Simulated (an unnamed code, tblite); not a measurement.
Cost and result up the ladder for NbS(OEt)3 (C₆H₁₅NbO₃S) (26 atoms). The state is a singlet with charge 0. Geometry: PBE-D4/def2-SVP.

```xyz
26

Nb   -0.068    0.100   -0.242
S     0.417   -0.834    1.673
O    -1.751   -0.531   -0.824
C    -2.852   -1.397   -0.608
C    -3.443   -1.235    0.785
H    -3.612   -1.171   -1.390
H    -2.520   -2.448   -0.771
H    -4.295   -1.930    0.925
H    -2.680   -1.451    1.560
H    -3.812   -0.200    0.938
O     1.260   -0.352   -1.506
C     2.500   -0.971   -1.799
C     2.579   -2.388   -1.252
H     2.622   -0.966   -2.906
H     3.320   -0.344   -1.379
H     3.566   -2.837   -1.485
H     2.442   -2.391   -0.151
H     1.792   -3.029   -1.701
O    -0.129    1.973   -0.012
C    -0.058    3.083    0.867
C     1.205    3.061    1.716
H    -0.101    4.005    0.245
H    -0.964    3.084    1.516
H     1.225    3.934    2.399
H     1.248    2.135    2.326
H     2.110    3.100    1.076
```

The unnamed code on 2 threads of AMD EPYC 7R13 on a shared host and a share (18 GiB) of an NVIDIA H100 80GB HBM3; xTB runs through tblite on one thread. Times are rough, summed over both states, and most runs start from the orbitals of an earlier one. PBE0-D4/def2-TZVP serves as the yardstick here, not as an exact answer. The other state is a triplet.

In the def2 sets Nb takes a core potential; there is no spin–orbit coupling. The xTB rows come from tblite. Single mean-field runs in def2-TZVP are fitted with def2-universal-jkfit.

xTB has no spin-polarisation term.

```csv
level,functions,vertical triplet (eV),difference from PBE0-D4/def2-TZVP (eV)
r2SCAN-D4/def2-TZVP,446,3.68,0.21
PBE0-D4/def2-TZVP (with forces),446,3.47,0.00
GFN2-xTB,69,3.36,-0.11
PBE-D4/def2-TZVP,446,3.74,0.27
GFN1-xTB,84,2.63,-0.84
```

Q: Estimate how long each takes.

A: PBE-D4/def2-TZVP 28 s; PBE0-D4/def2-TZVP (with forces) 31 s; r2SCAN-D4/def2-TZVP 32 s. On shared hardware such times vary by a factor of up to 3.

Time and hardware: r2SCAN-D4/def2-TZVP single point in the unnamed code (2 runs), 12 to 20 s each on one NVIDIA H100 GPU, with 2 threads. Each time covers all that its run computed. The machines and some GPUs were shared, and the unnamed code was a development build.
